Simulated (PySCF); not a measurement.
Compound: C4H8FNSi2.
SMILES: `C(#N)[C@H]1[C@@H]([SiH2][SiH2]C1)F`

Computed, not measured: PySCF 2.14.0, density-fitted response routines, TDDFT wB97X-D/def2-SVPD, vertical, gas phase, core orbitals frozen in the response. One conformer (not necessarily the lowest) at the PBE0-D3(BJ)/def2-SVP geometry, without solvent, vibrations or thermal averaging.

```
state  E (eV)  λ (nm)       f  main configurations (H = HOMO, L = LUMO)
   S1    6.49   191.1   0.016                     H→L (86%), H→L+1 (8%)
   S2    6.82   181.8   0.063                               H→L+1 (80%)
   S3    7.48   165.6   0.016                  H-3→L (31%), H→L+2 (12%)
   S4    7.60   163.2   0.196                   H→L+2 (76%), H-3→L (8%)
   S5    7.65   162.0  0.0076                               H-1→L (56%)
   S6    7.77   159.7   0.023      H-2→L (31%), H→L+3 (13%), H-1→L (9%)
```

The lowest singlet lies at 6.49 eV (191 nm, vacuum ultraviolet) and is weak; its leading configuration is HOMO→LUMO (86%). The most intense listed level is S4 at 7.60 eV (163 nm, f = 0.196), 1.11 eV above S1. Löwdin shares by element: HOMO silicon 56%, carbon 22% or more (atoms not listed hold the other 22%); LUMO silicon 36%, nitrogen 12%, carbon 9% or more (atoms not listed hold the other 43%). Weighted by f, the mean energy of these states is 7.40 eV. The oscillator strengths of these states sum to 0.322; summed over the whole spectrum of an exact calculation they would give the number of electrons, 76 (Thomas–Reiche–Kuhn). The listed states span 1.28 eV, and the widest gap between neighbours is 0.67 eV (S2 to S3). Singlets were solved by full linear response.

The TDDFT wB97X-D/def2-SVPD run behind this (16 atoms in its input) took 73 s (wall time) on one thread (processor not recorded).
